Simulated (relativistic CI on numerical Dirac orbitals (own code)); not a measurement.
Radial Dirac CI calculation of Pa IV.

Command:

```sh
python run_levels.py task.json out
```

Input:

```
atom Pa  Z=91  charge=3  electrons=88
nucleus A=231  rms_radius_fm=5.1296
hamiltonian dirac-coulomb  breit=on  qed=on  c_scale=1
orbitals kli  potential=per-configuration
slater_scale 1
correlation none
mixing on
grid step=0.0125 r_max=64.9
scf mixing=0.4 start=green max_iterations=150 tolerance=2e-08 node_fill=0.2
configurations
  [Rn] 5f2
  [Rn] 5f 6d
end
```

Output:

```
SCF 1: [Rn] 5f2
 iter      energy (Ha)   residual   last orbital (Ha)
    1    -27218.294125   3.42e+00     -2.90245
    2    -27270.147316   1.17e+00     -1.94366
    3    -27274.792603   3.36e-01     -1.70209
    4    -27275.210079   1.18e-01     -1.74880
    5    -27275.179628   1.60e-02     -1.71921
    6    -27275.175546   1.91e-03     -1.71100
    7    -27275.176493   2.41e-04     -1.71218
    8    -27275.176401   7.03e-05     -1.71223
    9    -27275.176355   7.99e-06     -1.71223
   10    -27275.176349   1.47e-06     -1.71224
   11    -27275.176349   7.14e-08     -1.71224
   12    -27275.176349   1.53e-08     -1.71224
SCF 2: [Rn] 5f 6d
 iter      energy (Ha)   residual   last orbital (Ha)
    1    -27220.780481   3.33e+00     -1.65662
    2    -27270.019783   1.17e+00     -1.08636
    3    -27274.781264   3.26e-01     -0.94990
    4    -27275.154213   1.44e-01     -0.99141
    5    -27275.136710   3.49e-02     -0.97317
    6    -27275.122645   3.83e-03     -0.96323
    7    -27275.124214   1.40e-03     -0.96410
    8    -27275.125151   1.96e-04     -0.96453
    9    -27275.125033   2.92e-05     -0.96446
   10    -27275.125050   5.55e-06     -0.96448
   11    -27275.125048   4.74e-08     -0.96448
   12    -27275.125048   3.30e-08     -0.96448
   13    -27275.125048   5.93e-10     -0.96448
orbital energies (Ha): 5p3/2 -7.6512  5d3/2 -4.4835  5d5/2 -4.2192  6s -2.6329  6p1/2 -2.0133  6p3/2 -1.7122  5f5/2 -1.0522  5f7/2 -1.0265
configuration averages (Ha): Dirac-Coulomb, Breit, QED
  5f2                         -27275.176349   36.057207   25.382361
  5f 6d                       -27275.125048   36.060546   25.382982
levels: no., configuration, term, J, E (cm-1), weight
   1 5f2                    3H   4                0.0  0.92
   2 5f2                    3H   5             4426.8  1.00
   3 5f2                    3F   2             5195.1  0.93
   4 5f2                    1G   4             8141.2  0.51
   5 5f2                    3F   3             8287.9  1.00
   6 5f2                    3H   6             8598.8  0.98
   7 5f 6d                  3H*  4            11538.2  0.63
   8 5f 6d                  3F*  2            13450.3  0.83
   9 5f2                    3F   4            13573.7  0.57
  10 5f 6d                  1G*  4            15843.3  0.50
  11 5f 6d                  3F*  3            17253.2  0.93
  12 5f 6d                  3H*  5            17615.0  1.00
  13 5f2                    1D   2            18269.9  0.73
  14 5f 6d                  3G*  3            19622.4  0.87
lowest total energy -27213.790775 Ha
end: converged
```

Against the reference input this run has: nuclear radius 5.1296 fm, node fill of the KLI weights 0.2. The reference run ends at -27211.590570 Ha with Breit and QED terms. With a changed speed of light or nuclear radius the levels are not those of the real ion, and the QED model is not rescaled.

With so few configurations and no correlation, terms lie too far apart (by 10 to 50 % or more near neutrality), their order can be wrong, and levels of other configurations are missing. Levels that differ in their count of f electrons can be misplaced by tens of thousands of cm⁻¹.
